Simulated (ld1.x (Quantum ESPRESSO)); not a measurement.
Transferability test, PAW potential for silver (Ag)

Ag (Z = 47), PAW, made with ld1.x (Quantum ESPRESSO) 7.5 (PW91, scalar-relativistic). Core [Ar] 3d10, reference 4s2 4p6 4d8 5s0 5p0 (charge +3). Waves: 4s (bound): rcut 1.25, rcutus 1.60 bohr; 5s (bound, empty): rcut 1.25, rcutus 1.60 bohr; 4p (bound): rcut 1.40, rcutus 1.50 bohr; 5p (bound, empty): rcut 1.40, rcutus 1.50 bohr; 4d (bound): rcut 1.20, rcutus 1.45 bohr; 4d channel at 1.2 Ry: rcut 1.20, rcutus 1.45 bohr. Local part: all-electron potential smoothed inside 1.45 bohr (lloc = -2). Core correction: a·sin(br)/r model core inside 0.75 bohr. Augmentation charge: BESSEL, radius 0.95 bohr.

Energies are relative to the spin-unpolarised reference configuration 4s2 4p6 4d8 5s0 5p0; without spin polarisation the order of configurations can differ from experiment. The frozen-core shift is the all-electron ΔE with the core orbitals held at their reference shape minus the fully relaxed ΔE.

Its overlap operator is not positive definite in a basis up to 400 Ry (lowest eigenvalue s -0.08), so the file is unfit for use: the generalised eigenproblem breaks down once the basis is large enough, and its test numbers describe a broken file.

```tsv
valence configuration	charge	ΔE all-electron (eV)	error AE − PS (meV)	frozen-core shift (meV)
4s2 4p6 4d10 5s1 5p0	0	-66.295	+9.0	+2.0
4s2 4p6 4d10 5s0 5p0	+1	-58.469	+6.5	+4.3
4s2 4p6 4d9 5s0 5p0	+2	-36.275	+4.4	+2.0
4s2 4p6 4d10 5s0 5p1	0	-62.391	+7.7	+3.1
4s1 4p6 4d10 5s1 5p0	+1	35.832	-31	+29
4s2 4p5 4d10 5s1 5p0	+1	-0.980	-31	+30
4s2 4p6 4d9 5s1 5p1	0	-57.696	+9.0	-1.8
```

Levels in the configuration 4s2 4p6 4d10 5s0 5p1:

| level | all-electron (eV) | pseudo (eV) |
| --- | --- | --- |
| 4s | -97.135 | -97.135 |
| 4p | -60.663 | -60.663 |
| 4d | -9.488 | -9.489 |
| 5p | -1.699 | -1.700 |

ld1.x printed “convergence not achieved” for 2 of the counted tests; their residual had stalled under 1e-8, short of the target of 1e-14. A variational frozen-core shift is positive and of second order in the change. This column holds negative values, so the frozen-core run of ld1.x carries numerical noise or an error of first order here, and the column gives no more than the rough size of the effect.

The ghost test of this file was not conclusive.

Run time: the calculation behind this needed 11 s of wall time on one thread (processor not recorded).
